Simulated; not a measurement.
**Question.** Name a neutral molecule of C, O and H with HOMO energy (PBE0/def2-TZVPP) between -7.55 and -7.25 eV and LUMO energy (ωB97M-V/def2-TZVPP) between 2.40 and 2.70 eV (PBE0-D4/def2-TZVP geometry).

**Answer.** `C[C@H]1CC[C@H](O)CC1` (-7.51 eV, 2.55 eV); `CC1OCCCO1` (-7.47 eV, 2.61 eV); `CC(C)OCC1CO1` (-7.43 eV, 2.47 eV); `CCCC(OC)OC` (-7.43 eV, 2.68 eV); `COC1(OC)CCCCC1` (-7.46 eV, 2.59 eV). Other molecules can fit too; these were computed, each in one conformer that needn't be the lowest.

Wall times of runs on species here: PBE0-D4/def2-TZVP relaxation (5 runs), 10 to 34 s each. They ran on one NVIDIA H100 GPU, with 2 to 4 threads of AMD EPYC 7R13. Shared hosts and GPUs; development build.
